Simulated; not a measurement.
Input (B3LYP/6-31G* with LANL2DZ past Ar): The .json file joins the Basis Set Exchange's 6-31G* for atoms up to Ar and LANL2DZ past it.

Input:
```yaml
crystal:
  periodic: [false, false, false]
  atoms:
    - {symbol: Zn, position_ang: [-0.00000000, -0.00000000, -0.74981373]}
    - {symbol: Cl, position_ang: [0.00000000, 0.00000000, 1.32320071]}
basis:
  gaussian:
    orbitals: 6-31Gs+LANL2DZ.json
hamiltonian:
  xc: {name: B3LYP}
total_charge: 1
magnetization: {spin_polarized: true, initial_magnetization: 2}
```

**Question.** The input sets ZnCl⁺ to a triplet, an excited state: its ground state is a closed-shell singlet. Predict the triplet's final energy.

**Answer.** -525.37500 Eh.
